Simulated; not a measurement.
The aim was a calculation of BaCl, doublet, geometry from GFN2-xTB (such geometries of metal compounds can be far from the true shape) (the spin is typed, not shown lowest) (core potentials on Ba) with B3LYP/def2-SVP.

Here is a job for the program.
Input:
```yaml
crystal:
  periodic: [false, false, false]
  atoms:
    - {symbol: Ba, position_ang: [-0.00000000, -0.00000000, -0.58554041]}
    - {symbol: Cl, position_ang: [0.00000000, 0.00000000, 1.92883900]}
basis:
  gaussian:
    orbitals: def2-SVP
hamiltonian:
  xc: b3lyp
magnetization: {spin_polarized: true, initial_magnetization: 1}
accuracy: tight
```

What the program printed (banner, timings and long lists left out):

```
Error: YAML parse error: error: line 12 column 1: unknown variant `tight`, expected one of low, medium, high
  --> <input>:12:1
   |
10 |   xc: b3lyp
11 | magnetization: {spin_polarized: true, initial_magnetization: 1}
12 | accuracy: tight
   | ^ unknown variant `tight`, expected one of low, medium, high
```

Question: What went wrong, and how is it mended?

Answer: accuracy has a value that isn't offered. The program stops before any SCF cycle: `Error: YAML parse error: error: line 12 column 1: unknown variant 'tight', expected one of low, medium, high`. Mend: low, medium or high.
```diff
 magnetization: {spin_polarized: true, initial_magnetization: 1}
-accuracy: tight
```
The mended run converges to -485.60869 Eh.
